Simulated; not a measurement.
TiMeF3 (CH3F3Ti). Charge 0, multiplicity 1. Geometry r2SCAN-D4/def2-SVP; atoms count from 1.

```tsv
atom	x (Å)	y (Å)	z (Å)
Ti1	0.848	0.433	0.181
C2	-0.936	-0.478	-0.199
H3	-1.519	-0.538	0.736
H4	-0.750	-1.494	-0.588
H5	-1.492	0.112	-0.948
F6	1.719	0.469	-1.327
F7	1.654	-0.535	1.382
F8	0.476	2.030	0.764
```

Question: Estimate the Mulliken populations from the PBE0/def2-TZVP orbitals of the program.

Answer: 
| atom | charge (e) | d electrons |
| --- | --- | --- |
| Ti1 | 1.47 | 1.97 |
| C2 | -0.63 | – |
| H3 | 0.16 | – |
| H4 | 0.16 | – |
| H5 | 0.16 | – |
| F6 | -0.44 | – |
| F7 | -0.44 | – |
| F8 | -0.44 | – |
Mulliken values and Mayer orders depend strongly on the basis.

Question: And the Mayer bond orders between bonded heavy atoms (over 0.3)?

Answer: Ti1–C2 1.00 (2.04 Å); Ti1–F6 0.96 (1.74 Å); Ti1–F7 0.96 (1.74 Å); Ti1–F8 0.96 (1.74 Å).
